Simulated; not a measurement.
Gas-phase electronic energies from the program, PBE0-D4/def2-TZVP geometries. CCSD(T)/CBS is the MP2 limit (def2-TZVPP, def2-QZVPP) plus CCSD(T) − MP2 in def2-TZVPP, frozen cores. Functionals use def2-TZVPP. For Sc outer-core shells are correlated without core-valence functions, which leaves a few kJ/mol of doubt a bond. Scalar relativity is left out up to krypton. One conformer a species, not always the lowest.

Consider the ligand exchange at the Si–C bond: `C#CCC[SiH3]` + `[NH2][Sc]([OH])[O][SiH3]` → `[NH2][Sc]([O][SiH3])[O][SiH3]` + `C#CCC`.

Task: Is it downhill or uphill in electronic energy at CCSD(T)/CBS, and by how much? (Estimate.)

Result: The calculation gave: Downhill: ΔE = -123.8 kJ/mol.

Task: What do these levels give: ωB97M-V, r2SCAN, PBE0, HF/def2-TZVPP, MP2/def2-QZVPP, MP2/CBS(def2)? (An estimate is asked.)

Result: The calculation gave: ωB97M-V -118.7, r2SCAN -122.0, PBE0 -115.7, HF/def2-TZVPP -147.1, MP2/def2-QZVPP -124.5, MP2/CBS(def2) -123.9 kJ/mol.

Largest T1 diagnostic among the species: 0.015.

From PBE to PBE0 (25 % exact exchange), in def2-TZVPP and without D4, ΔE moves by −5.6 kJ/mol. In def2-TZVPP, CCSD(T) changes the Hartree–Fock value by +23.6 kJ/mol (the triples alone add +2.9 kJ/mol) and MP2 changes it by +23.5 kJ/mol.

Wall times of runs on species here: PBE0-D4/def2-TZVP vibrational analysis (3 runs), 62 s to 2.5 min each. They ran on 2 to 4 threads of AMD EPYC 7R13 or Arm Neoverse V1, plus one NVIDIA H100 GPU for 2 of the runs. Shared hosts and GPUs; development build.
